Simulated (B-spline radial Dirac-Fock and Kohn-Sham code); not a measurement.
**Elastic and transport cross sections of bohrium for electrons**

Level of theory: relativistic (Dirac) partial waves in the static field of the Dirac-Fock atom with Furness-McCarthy exchange, without polarisation or absorption potentials; a radial atomic solver. σ_tr1 and σ_tr2 weight the cross section with 1 − P₁ and 1 − P₂ of cos θ; "backward" is the share scattered beyond 90°.

```
energy (eV)  σ (a₀²)  σ_tr1 (a₀²)  σ_tr2 (a₀²)  σ/σ_tr1  backward (%)
      50000     1.65       0.0238       0.0444     69.0          0.36
      51400     1.62       0.0229       0.0428     70.7          0.35
      51800     1.61       0.0227       0.0424     71.2          0.34
      52400        ?            ?            ?        ?             ?
      56400     1.54       0.0200       0.0378     76.8          0.32
      91400     1.17      0.00993       0.0196      118          0.19
     100000     1.12      0.00872       0.0174      128          0.17
     101000     1.11      0.00859       0.0171      129          0.17
     157000    0.883      0.00454      0.00942      194          0.10
     200000    0.786      0.00320      0.00678      245         0.079
     300000    0.663      0.00179      0.00392      370         0.047
```

Q: Fill in the row for 52.4 keV.

A: σ = 1.60 a₀², σ_tr1 = 0.0223 a₀², σ_tr2 = 0.0417 a₀², σ/σ_tr1 = 71.9, backward 0.34 %. The ratio σ/σ_tr1 is roughly the number of elastic collisions that randomise the direction.

Values without a named source are computed, but for edge energies of neutral atoms, which are taken from tables.
